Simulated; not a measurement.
P4+, 11 electrons, occupied as [Ne] 3s1 (the NIST ground configuration).

Calculated with a radial shooting solver on a logarithmic mesh with Libxc functionals: Dirac Kohn-Sham, LDA (Slater exchange, Perdew-Wang correlation), spin-unpolarised, spherical densities, point nucleus.

Energy parts (eV):
part                      energy
total                  -9162.212
kinetic                 9190.403
electron-nucleus      -21266.809
Hartree                 3470.767
exchange-correlation    -556.574

Orbitals (lengths in bohr, moments of r in powers of bohr; r(90%) holds 90 % of the orbital's charge):
orbital  occ.  eigenvalue (eV)  r(90%)  small-component weight
1s1/2       2        -2134.483   0.186                2.82e-03
2s1/2       2        -229.2355   0.815                4.19e-04
2p1/2       2        -181.4272   0.803                4.00e-04
2p3/2       4        -180.4977   0.806                3.98e-04
3s1/2       1         -58.6722    2.35                8.66e-05

The highest occupied level is 3s1/2 at -58.672 eV. Summed over all electrons, <r^2> = 5.311 bohr^2, which gives a Langevin (diamagnetic) susceptibility term of -4.21 x 10^-6 cm^3/mol. For comparison, the ionisation energy in NIST's Atomic Spectra Database is 65.025 eV (measured). In exact Kohn-Sham theory the highest level is minus the ionisation energy, but local and semilocal functionals leave it too shallow, through self-interaction and a potential that decays too fast; potentials with the right tail come closer. The density falls to 0.001 e/bohr^3 at r = 2.75 bohr.

Beside tabulated values, note that spin-unpolarised runs miss the spin-polarisation part of the exchange energy of open shells.

Timing: the run behind this took 0.05 s of wall time on one thread (processor not recorded).
